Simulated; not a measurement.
Task: Coulomb parameter of the 5d shell of the platinum ion Pt3+ in the model configuration [Xe] 4f14 5d6 6p1, as a second difference U = [E(n + 0.25) + E(n - 0.25) - 2 E(n)] / (0.25)^2 with all orbitals relaxed. "Bare": the charge of the atom changes with n. "Screened": the 6p shell takes up the change at fixed total charge, which measures U(5d,5d) + U(6p,6p) - 2 U(5d,6p). Method: scalar-relativistic Kohn-Sham, r2SCAN, spin-unpolarised, spherical densities, finite nucleus; meta-GGA in the generalised Kohn-Sham scheme; Fermi nuclear charge, rms radius 5.427 fm; computed with a radial shooting solver on a logarithmic mesh with Libxc functionals. Estimate both.

Result: U(bare) = 13.594 eV, U(screened by 6p) = 2.141 eV, against the Slater integral F0(5d,5d) = 17.031 eV with frozen orbitals.

Timing: 5 timed runs behind this took 0.13 s of wall time each, on one thread (processor not recorded).
